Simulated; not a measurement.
Born–Oppenheimer molecular dynamics of C3H5FO3 (12 atoms, charge 0, multiplicity 1). It goes on from the last frame of an earlier run, with new velocities.

Method: RKS PBE/STO-3G.

- ensemble: NVE (velocity Verlet)
- time step: 0.5 fs
- steps asked: 166
- starting velocities drawn for: 300 K
- seed: 513074

First frame:

```xyz
12
Properties=species:S:1:pos:R:3
O -0.544 -2.018 -0.135
C 0.306 -1.265 0.819
C 0.039 0.298 0.632
F -0.294 0.861 1.856
O 1.119 1.018 -0.110
C 0.093 1.479 -1.047
O -0.961 0.543 -0.528
H -0.780 -1.218 -0.772
H 1.384 -1.462 0.669
H 0.044 -1.553 1.875
H -0.224 2.548 -0.907
H 0.288 1.301 -2.150
```

Q: What does the run give?

A: All steps were run.

```
steps done                                               : 166
time covered                                             : 83 fs
mean temperature over the second half                    : 257 K
spread of the potential energy over the second half      : 4.1 meV per atom
mean potential energy of the second half above the start : 4.7 meV per atom
```

The conserved energy stayed within 0.15 meV per atom of its start (net change 0.073 meV per atom), so the integration is sound. A run of 0.083 ps of so small a system gives no equilibrium averages. Limits of this set-up: minimal basis.

Q: What happens to the structure?

A: The same pairs are bonded in the first frame and the last. Pairs count as bonded within 1.25 times the sum of covalent radii (0.12 Å more for H–H). Another seed would give other details.

Q: How do temperature and energy run in time?

A: 
```tsv
time (fs)	T (K)	potential energy less start (eV)	conserved less start (meV/atom)
0.0	300	0.000	0.00
2.5	241	0.077	0.15
5.0	247	0.069	0.05
7.5	182	0.154	0.14
10.0	218	0.107	0.04
12.5	188	0.147	0.15
15.0	233	0.087	0.05
17.5	213	0.114	0.11
20.0	219	0.105	0.04
22.5	148	0.198	0.14
25.0	143	0.204	0.08
27.5	150	0.195	0.10
30.0	198	0.132	0.06
32.5	202	0.127	0.11
35.0	204	0.125	0.07
37.5	186	0.148	0.10
40.0	203	0.126	0.09
42.5	229	0.093	0.11
45.0	273	0.036	0.08
47.5	297	0.005	0.08
50.0	296	0.006	0.09
52.5	260	0.052	0.08
55.0	212	0.115	0.09
57.5	213	0.114	0.10
60.0	245	0.073	0.10
62.5	277	0.031	0.06
65.0	247	0.070	0.08
67.5	213	0.113	0.09
70.0	194	0.139	0.12
72.5	232	0.089	0.07
75.0	265	0.046	0.09
77.5	315	-0.019	0.07
80.0	313	-0.016	0.10
82.5	294	0.009	0.05
```

The run took 14 min on 1 thread of Arm Neoverse N1, with other jobs on the host, peak memory 0.11 GiB.
